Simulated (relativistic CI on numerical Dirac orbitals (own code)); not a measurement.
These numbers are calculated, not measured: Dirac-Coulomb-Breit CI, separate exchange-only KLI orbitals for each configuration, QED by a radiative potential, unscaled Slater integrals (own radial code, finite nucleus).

The strongest absorption lines from the ground level of an ion, among the configurations computed and to levels below about 8070 eV (vacuum wavelength in nm, gf): 0.15460 (0.037), 0.15636 (0.031), 0.17706 (0.076), 0.18116 (0.071), 0.24252 (0.22), 0.25848 (0.27), 1.2717 (0.72), 6.0748 (0.067).

(1) Which ion is it?
A. W LXIV
B. Rn LXXVIII
C. Rn LXXVI
D. Cf LXXXVIII

Results:

(1) C. Rn LXXVI has 11 electrons and the ground level 3s 2S_1/2; the strongest line goes to 3p 2P°_3/2. The pattern of lines fixes the number of electrons, and along that sequence the line energies rise steadily with the charge (about as its square where n changes within one kind of shell, about linearly where n is kept but much faster in heavy ions where fine structure, which grows about as Z⁴, sets the gap, and irregularly where shells cross), which fixes Z. Configurations outside the model, such as inner-shell arrays, can give stronger lines. At this charge energies of transitions that change n are usually good to better than 1 %, and those within a shell (Δn = 0) to a few per cent.

The calculation behind this needed 0.92 s (wall time) on one thread (processor not recorded).
